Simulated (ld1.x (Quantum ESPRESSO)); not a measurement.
## curium (Cm): ultrasoft pseudisation with PBEsol, scalar-relativistic reference atom.

| Property | Result |
| --- | --- |
| Element | Cm |
| Generator | ld1.x (Quantum ESPRESSO) 7.5 |
| Type | ultrasoft |
| Functional | PBEsol |
| Relativity | scalar-relativistic |
| Frozen core | [Xe] 4f14 5d10 |
| Valence charge | 18 |
| Reference configuration | 5f7 6s2 6p6 6d1 7s2 7p0 |
| Partial waves | 6s (bound): rcut 1.70, rcutus 2.00 bohr; 7s (bound): rcut 1.70, rcutus 2.00 bohr; 6p (bound): rcut 2.35, rcutus 2.95 bohr; 7p (bound, empty): rcut 2.35, rcutus 2.95 bohr; 6d (bound): rcut 3.55, rcutus 3.80 bohr; 6d channel at 3.75 Ry: rcut 3.55, rcutus 3.80 bohr; 5f (bound): rcut 1.15, rcutus 1.35 bohr; 5f channel at 2.4 Ry: rcut 1.15, rcutus 1.35 bohr |
| Local potential | all-electron potential smoothed inside 3.70 bohr (lloc = -1) |
| Core correction | Bessel-smoothed model core, default radius (core density twice the valence density) |
| Augmentation charge | PSQ, radius 0.85 bohr |

All-electron outer shells of the reference configuration (PBEsol, scalar-relativistic, ld1.x):

```tsv
shell	level (eV)	outermost node (bohr)	outermost maximum (bohr)
5p	-247.39	0.38	0.65
5d	-120.98	0.40	0.73
6s	-56.11	0.72	1.23
6p	-25.98	0.82	1.49
5f	-6.81	0.40	0.91
7s	-4.56	1.60	3.23
6d	-2.03	0.98	2.25
7p	-1.08	2.06	4.76
```

Q: Does this generation succeed?

A: No. ld1.x (Quantum ESPRESSO) 7.5 stopped with "compute_chi: n is too large": near the origin the numerical χ = (ε − T − V_loc)φ did not join its small-r series within 0.05 bohr.

The calculation behind this lasted 0.15 s of wall time on one thread (processor not recorded).
